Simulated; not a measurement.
Reaction (ligand exchange at a Ga–N bond): `C[O][Ga]([CH3])[NH2]` + H–F → `C[O][Ga]([CH3])[F]` + NH₃

Computed with an electronic-structure code on PBE0-D4/def2-TZVP structures; ΔE is electronic, products minus reactants. CCSD(T)/CBS is the MP2 limit (def2-TZVPP, def2-QZVPP) plus CCSD(T) − MP2 in def2-TZVPP, frozen cores. This one scheme is used for every species. Functionals use def2-TZVPP. For Ga outer-core shells are correlated without core-valence functions, which leaves a few kJ/mol of doubt a bond. Scalar relativity is left out up to krypton. Each species was taken in one conformer, which may not be the lowest.

```tsv
level	ΔE (kJ/mol)
PBE-D4	-54.6
ωB97X-V	-57.2
revPBE	-62.8
RPA@PBE/def2-TZVPP	-51.0
HF/def2-SVP	-69.9
MP2/def2-SVP	-62.1
MP2/def2-TZVPP	-47.4
MP2/CBS(def2)	-41.6
```

(1) What does CCSD(T)/CBS give? (An estimate is asked.)

Largest T1 diagnostic among the species: 0.014.

Answers

(1) Computed: -44.2 kJ/mol. The listed levels differ from it by -10.4, -13.0, -18.6, -6.8, -25.7, -17.9, -3.2, 2.6 kJ/mol.

In def2-TZVPP, CCSD(T) changes the Hartree–Fock value by +16.3 kJ/mol (the triples alone add +1.1 kJ/mol) and MP2 changes it by +19.0 kJ/mol. From r2SCAN to r2SCAN0 (25 % exact exchange), in def2-TZVPP and without D4, ΔE moves by +4.1 kJ/mol.

CCSD(T)/CBS has its own doubt, a few kJ/mol and more with outer-core shells, so smaller differences from it don't rank the levels.

Wall times of runs on species here (2 to 13 atoms): CCSD(T)/def2-SVP single point (4 runs), 0.15 to 4.2 s each on 2 threads, plus one NVIDIA H100 GPU for 2 of the runs; PBE0-D4/def2-TZVP vibrational analysis (4 runs), 1.2 s to 3.2 min each on 2 threads, plus one NVIDIA H100 GPU for 2 of the runs. The processor was AMD EPYC 7R13 (where recorded). Some hosts and some GPUs were shared, so the times are rough. The program was a development build.
